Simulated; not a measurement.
System: C$_{5}$H$_{9}$, net charge 0, doublet state. It need not be the lowest isomer of its formula. SMILES: C(=C/[CH2])/CC
Geometry from a B3LYP-D3(BJ)/def2-TZVP optimisation:
```xyz
14

C      1.8943     0.1547    -0.8744
C      1.1760     0.9192     0.0204
C      0.0191     0.5520     0.6897
C     -0.6955    -0.7507     0.5532
C     -1.9870    -0.6250    -0.2707
H      2.7879     0.5435    -1.3412
H      1.5975    -0.8497    -1.1431
H      1.5513     1.9182     0.2230
H     -0.4398     1.2872     1.3424
H     -0.9509    -1.1260     1.5500
H     -0.0470    -1.5008     0.0976
H     -2.6670     0.1031     0.1761
H     -1.7648    -0.2941    -1.2864
H     -2.5079    -1.5829    -0.3273
```
Charge 0, spin multiplicity 2.

Atomisation energy built up term by term with the program (kcal/mol; UHF references for open shells; valence terms freeze the core; atomic spin-orbit terms are left out). CBS(X,Y): correlation extrapolated as X^-3; Hartree-Fock from the larger set.

The UHF reference is spin-contaminated (<S^2> 0.20 over the pure value in the largest basis). 

| term | basis | kcal/mol |
|---|---|---|
| Hartree-Fock | cc-pVQZ | 1038.15 |
| CCSD correlation | CBS(cc-pVTZ,cc-pVQZ) | 297.05 |
| (T) | CBS(cc-pVTZ,cc-pVQZ) | 18.28 |
| core correlation | cc-pwCVTZ | 5.62 |
| scalar relativity (X2C) | cc-pVTZ-DK against cc-pVTZ | -0.89 |
| sum: De |  | 1358.2 |

(T) makes 1.4 % of the CCSD(T) atomisation energy; under 5 % is typical of single-reference molecules.
